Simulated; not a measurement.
Q: The mean radii <r> (bohr) of the occupied orbitals of an atom or ion are listed with their occupations. All-electron calculation, Dirac Kohn-Sham, exchange-only PBE, spin-unpolarised, spherical densities, finite nucleus; Fermi nuclear charge, rms radius of each element as measured or else 0.836 A^(1/3) + 0.57 fm. Program: a radial shooting solver on a logarithmic mesh with Libxc functionals.

orbital  occ.      <r>
1s1/2       2  0.01429
2s1/2       2  0.05749
2p1/2       1  0.04640

Name the element and its charge. Open shells, if any, fill j = l - 1/2 first.

A: Z = 89, actinium, charge +84: Ac84+ in [He] 2s2 2p1. The 1s radius gives Z: for a bare nucleus <r> = (2 gamma + 1)/(2Z) with gamma = sqrt(1 - (Z/c)^2), 0.01416 bohr for Z = 89, and screening makes it slightly larger (0.01429 here). The occupations add up to 5, and the charge is Z minus that.

The calculation behind this took 0.02 s on one thread (processor not recorded).
